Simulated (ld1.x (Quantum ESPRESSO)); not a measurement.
# hafnium: ultrasoft pseudisation with PBE, scalar-relativistic reference atom.

* Element: hafnium
* Generator: ld1.x (Quantum ESPRESSO) 7.5
* Type: ultrasoft
* Functional: PBE
* Relativity: scalar-relativistic
* Frozen core: [Kr] 4d10 4f14
* Valence charge: 12
* Reference configuration: 5s2 5p6 5d2 6s2 6p0
* Partial waves: 5s (bound): rcut 1.45, rcutus 1.70 bohr; 6s (bound): rcut 1.45, rcutus 1.70 bohr; 5p (bound): rcut 1.75, rcutus 2.30 bohr; 6p (bound, empty): rcut 1.75, rcutus 2.30 bohr; 5d (bound): rcut 2.50, rcutus 2.85 bohr; 5d channel at 1.25 Ry: rcut 2.50, rcutus 2.85 bohr
* Local potential: all-electron potential smoothed inside 2.75 bohr (lloc = -1)
* Core correction: a·sin(br)/r model core, default radius (core density twice the valence density)
* Augmentation charge: PSQ, inside the norm-conserving radii

**Question.** Does the generator finish with these settings?

**Answer.** No. ld1.x (Quantum ESPRESSO) 7.5 stopped with "chargeps: negative rho": the spherical valence density built from the smooth waves and the augmentation charge turned negative at some radius.

Timing: the run behind this lasted 0.22 s of wall time on one thread (processor not recorded).
